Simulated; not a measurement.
All-electron atom: neutral roentgenium in [Rn] 5f14 6d10 7d1 (a chosen configuration; the ground configuration is not known).

All-electron calculation, Dirac Kohn-Sham, LDA (Slater exchange, Perdew-Wang correlation), spin-unpolarised, spherical densities, finite nucleus; open shells are shared between the two j in proportion to 2j + 1; Fermi nuclear charge, rms radius 6.05 fm (estimated from 0.836 A^(1/3) + 0.57 fm). Program: a radial shooting solver on a logarithmic mesh with Libxc functionals.

Energy parts (hartree):
total: -46174.7809
kinetic: 65190.5736
electron-nucleus: -127221.2784
Hartree: 16523.6770
exchange-correlation: -667.7530

Orbitals (lengths in bohr, moments of r in powers of bohr; <r^-3> diverges for s and p1/2; r(max) is where P^2 peaks):
| orbital | occ. | eigenvalue (hartree) | <r^2> | <r^-3> | r(max) | small-component weight |
|---|---|---|---|---|---|---|
| 1s1/2 | 2 | -6856.903 | 0.0001458 | - | 0.005418 | 2.01e-01 |
| 2s1/2 | 2 | -1386.751 | 0.002073 | - | 0.03528 | 4.95e-02 |
| 2p1/2 | 2 | -1351.839 | 0.001337 | - | 0.02312 | 5.02e-02 |
| 2p3/2 | 4 | -973.7777 | 0.002485 | 71520 | 0.03496 | 3.81e-02 |
| 3s1/2 | 2 | -370.3797 | 0.01368 | - | 0.1015 | 1.74e-02 |
| 3p1/2 | 2 | -353.0202 | 0.01194 | - | 0.09226 | 1.75e-02 |
| 3p3/2 | 4 | -261.8533 | 0.01791 | 19350 | 0.1152 | 1.39e-02 |
| 3d3/2 | 4 | -234.2166 | 0.01311 | 3506 | 0.08712 | 1.38e-02 |
| 3d5/2 | 6 | -218.4378 | 0.01463 | 2351 | 0.09276 | 1.30e-02 |
| 4s1/2 | 2 | -105.0500 | 0.06162 | - | 0.2247 | 6.75e-03 |
| 4p1/2 | 2 | -96.52965 | 0.05973 | - | 0.2188 | 6.69e-03 |
| 4p3/2 | 4 | -70.66056 | 0.08395 | 5641 | 0.2610 | 5.29e-03 |
| 4d3/2 | 4 | -57.27643 | 0.07978 | 999.0 | 0.2470 | 5.07e-03 |
| 4d5/2 | 6 | -53.05447 | 0.08670 | 645.6 | 0.2579 | 4.78e-03 |
| 4f5/2 | 6 | -35.46269 | 0.07450 | 175.2 | 0.2109 | 4.43e-03 |
| 4f7/2 | 8 | -34.22546 | 0.07754 | 158.9 | 0.2155 | 4.31e-03 |
| 5s1/2 | 2 | -26.93480 | 0.2390 | - | 0.4481 | 2.55e-03 |
| 5p1/2 | 2 | -23.13396 | 0.2480 | - | 0.4521 | 2.44e-03 |
| 5p3/2 | 4 | -15.75733 | 0.3462 | 1599 | 0.5320 | 1.88e-03 |
| 5d3/2 | 4 | -10.19469 | 0.3930 | 254.6 | 0.5507 | 1.64e-03 |
| 5d5/2 | 6 | -9.14526 | 0.4284 | 160.8 | 0.5736 | 1.52e-03 |
| 6s1/2 | 2 | -4.81513 | 1.015 | - | 0.8942 | 7.36e-04 |
| 6p1/2 | 2 | -3.47075 | 1.170 | - | 0.9404 | 6.41e-04 |
| 5f5/2 | 6 | -2.62745 | 0.6107 | 31.50 | 0.6214 | 1.08e-03 |
| 5f7/2 | 8 | -2.41294 | 0.6419 | 27.99 | 0.6343 | 1.04e-03 |
| 6p3/2 | 4 | -1.99533 | 1.797 | 295.8 | 1.139 | 4.24e-04 |
| 6d3/2 | 4 | -0.51871 | 3.436 | 27.04 | 1.393 | 2.26e-04 |
| 6d5/2 | 6 | -0.41351 | 4.074 | 15.41 | 1.486 | 1.91e-04 |
| 7d3/2 | 0.4 | -0.02738 | 118.9 | 0.2615 | 8.954 | 3.70e-06 |
| 7d5/2 | 0.6 | -0.02628 | 125.9 | 0.1782 | 9.262 | 3.59e-06 |

The highest occupied level is 7d5/2 at -0.715 eV. Summed over all electrons, <r^2> = 190.9 bohr^2, which gives a Langevin (diamagnetic) susceptibility term of -151 x 10^-6 cm^3/mol. The density falls to 0.001 e/bohr^3 at r = 4.08 bohr. The electron density at the nucleus is 3.183e+07 e/bohr^3.

Run time: the run behind this needed 0.3 s (wall time) on one thread of Arm Neoverse N1. The host was shared, so the time is rough.
